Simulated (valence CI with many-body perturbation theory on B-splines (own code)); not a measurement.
**Mt59+: calculated level list**

Level of theory: configuration interaction combined with many-body perturbation theory (CI+MBPT): four valence electrons over a frozen Dirac-Fock core [Kr] 4d10, a basis of 7 s, 7 p, 7 d, 7 f, 4 g, 2 h functions for each j, with the one-electron correlation potential Σ1 (screened to all orders), the two-electron term Σ2, the three-electron term Σ3, Breit, model QED; selected single and double excitations, second order for the rest, scaled by the run's own slope (own B-spline code, finite nucleus).

No measured spectrum was set against this ion. As an estimate, large intervals hold to a few tenths of a per cent, small ones and those within an open d or f shell to about a per cent. The list stops below the first excitations out of the core. The start configuration was taken from a lighter ion of the sequence.

Levels 46 to 90 of 107, with energies above the lowest level, (4f5/2^4) J=4. "Leading %" is the weight of the configuration and term that name the level; weights of strongly mixed levels are sums over their largest components and can fall short. In the jj column 3d3/2^4 stands for four electrons in 3d with j = 3/2. Lifetimes count E1, E2, E3, M1 and M2 decay at the calculated energies, and are blank where another channel may lead or the interval is too uncertain; long ones can be off by a factor of two.

```
No.  Configuration  Term   J  E (eV)  Leading %  Lifetime  Second component              Leading jj
 46            4f⁴    ⁵D   2   90.70         53   1.30 μs       16 % 4f⁴ ¹D  4f5/2^2 4f7/2^2 (96 %)
 47            4f⁴    ³H   5   91.06         33                 19 % 4f⁴ ³G  4f5/2^2 4f7/2^2 (92 %)
 48            4f⁴    ³G   4   91.45         51   3.24 μs       25 % 4f⁴ ³H  4f5/2^2 4f7/2^2 (98 %)
 49            4f⁴    ³F   3   91.57         45   2.21 μs       27 % 4f⁴ ³G  4f5/2^2 4f7/2^2 (95 %)
 50            4f⁴    ³G   3   92.16         32                 21 % 4f⁴ ⁵D  4f5/2^2 4f7/2^2 (96 %)
 51            4f⁴    ¹L   8   92.41         54   11.4 μs       43 % 4f⁴ ³K  4f5/2^2 4f7/2^2 (99 %)
 52            4f⁴    ⁵D   0   93.90         58    828 ns       28 % 4f⁴ ¹S  4f5/2^2 4f7/2^2 (97 %)
 53            4f⁴    ³K   7   94.18         54                 43 % 4f⁴ ³I  4f5/2^2 4f7/2^2 (99 %)
 54            4f⁴    ³H   5   97.53         41                 23 % 4f⁴ ³I  4f5/2^2 4f7/2^2 (94 %)
 55            4f⁴    ¹I   6   98.19         49   11.8 μs       30 % 4f⁴ ³I  4f5/2^2 4f7/2^2 (97 %)
 56            4f⁴    ³G   3   98.25         39   1.83 μs       26 % 4f⁴ ³D  4f5/2^2 4f7/2^2 (96 %)
 57            4f⁴    ³G   4   99.39         31                 26 % 4f⁴ ³F  4f5/2^2 4f7/2^2 (96 %)
 58            4f⁴    ³P   2   99.79         34                 27 % 4f⁴ ³F  4f5/2^2 4f7/2^2 (94 %)
 59            4f⁴    ³P   1  101.82         46   1.62 μs       40 % 4f⁴ ³D  4f5/2^2 4f7/2^2 (95 %)
 60            4f⁴    ³H   4  106.31         43   1.66 μs       21 % 4f⁴ ¹G  4f5/2^2 4f7/2^2 (89 %)
 61            4f⁴    ³F   2  108.15         53   1.23 μs       30 % 4f⁴ ³P  4f5/2^2 4f7/2^2 (90 %)
 62            4f⁴    ³K   7  109.25         45    689 ns       43 % 4f⁴ ⁵I    4f5/2 4f7/2^3 (98 %)
 63            4f⁴    ³H   6  109.94         66                 16 % 4f⁴ ¹I  4f5/2^2 4f7/2^2 (89 %)
 64            4f⁴    ⁵I   8  111.60         47    975 ns       24 % 4f⁴ ¹L    4f5/2 4f7/2^3 (96 %)
 65            4f⁴    ¹G   4  114.19         36                 32 % 4f⁴ ³F  4f5/2^2 4f7/2^2 (80 %)
 66            4f⁴    ³L   9  117.04         74   1.64 μs       26 % 4f⁴ ³M   4f5/2 4f7/2^3 (100 %)
 67            4f⁴    ⁵F   5  117.47         26    744 ns       22 % 4f⁴ ³I    4f5/2 4f7/2^3 (97 %)
 68            4f⁴    ³G   4  117.63         32    786 ns       28 % 4f⁴ ³H    4f5/2 4f7/2^3 (86 %)
 69            4f⁴    ³D   1  117.99         56    802 ns       27 % 4f⁴ ³P    4f5/2 4f7/2^3 (99 %)
 70            4f⁴    ³F   3  118.29         39    930 ns       36 % 4f⁴ ³D    4f5/2 4f7/2^3 (99 %)
 71            4f⁴    ³F   2  118.60         34    947 ns       34 % 4f⁴ ³P    4f5/2 4f7/2^3 (93 %)
 72            4f⁴    ³H   6  118.84         62   1.28 μs       12 % 4f⁴ ³I    4f5/2 4f7/2^3 (88 %)
 73            4f⁴    ³I   7  121.42         52   1.57 μs       34 % 4f⁴ ¹K    4f5/2 4f7/2^3 (99 %)
 74            4f⁴    ³M  10  121.96         59   1.72 μs       41 % 4f⁴ ¹N    4f5/2 4f7/2^3 (98 %)
 75            4f⁴    ¹G   4  123.42         44   1.09 μs       22 % 4f⁴ ³F    4f5/2 4f7/2^3 (96 %)
 76            4f⁴    ¹D   2  123.96         39                 31 % 4f⁴ ³D  4f5/2^2 4f7/2^2 (52 %)
 77            4f⁴    ³H   5  124.38         32    807 ns       24 % 4f⁴ ³G    4f5/2 4f7/2^3 (94 %)
 78            4f⁴    ³F   3  124.70         39    674 ns       37 % 4f⁴ ³G    4f5/2 4f7/2^3 (96 %)
 79            4f⁴    ³H   6  125.33         27   1.17 μs       25 % 4f⁴ ¹I    4f5/2 4f7/2^3 (97 %)
 80            4f⁴    ³G   5  126.01         50   1.24 μs       30 % 4f⁴ ³H    4f5/2 4f7/2^3 (95 %)
 81            4f⁴    ¹I   6  126.23         35   1.35 μs       28 % 4f⁴ ³H    4f5/2 4f7/2^3 (94 %)
 82            4f⁴    ³H   4  127.21         30   1.04 μs       29 % 4f⁴ ¹G    4f5/2 4f7/2^3 (95 %)
 83            4f⁴    ¹D   2  128.04         55   2.16 μs       17 % 4f⁴ ³F    4f5/2 4f7/2^3 (65 %)
 84            4f⁴    ³F   3  128.38         40    863 ns       28 % 4f⁴ ⁵D    4f5/2 4f7/2^3 (97 %)
 85            4f⁴    ³K   8  129.52         50   1.65 μs       44 % 4f⁴ ¹L    4f5/2 4f7/2^3 (99 %)
 86            4f⁴    ³I   7  131.74         55   1.56 μs       30 % 4f⁴ ³K    4f5/2 4f7/2^3 (99 %)
 87            4f⁴    ³P   0  132.94         67                 33 % 4f⁴ ¹S  4f5/2^2 4f7/2^2 (66 %)
 88            4f⁴    ³H   4  134.04         48   1.09 μs       32 % 4f⁴ ³F    4f5/2 4f7/2^3 (87 %)
 89            4f⁴    ³F   2  135.80         47    887 ns       34 % 4f⁴ ³P    4f5/2 4f7/2^3 (94 %)
 90            4f⁴    ³D   1  135.97         44    662 ns       34 % 4f⁴ ³P    4f5/2 4f7/2^3 (96 %)
```

Where two levels of one J and parity lie close, their mixing, g and order are uncertain.

Timing: the calculation behind this needed 2.2 min on one thread of Intel Xeon at 2.3 GHz. The host was shared with other jobs, which can slow a run.
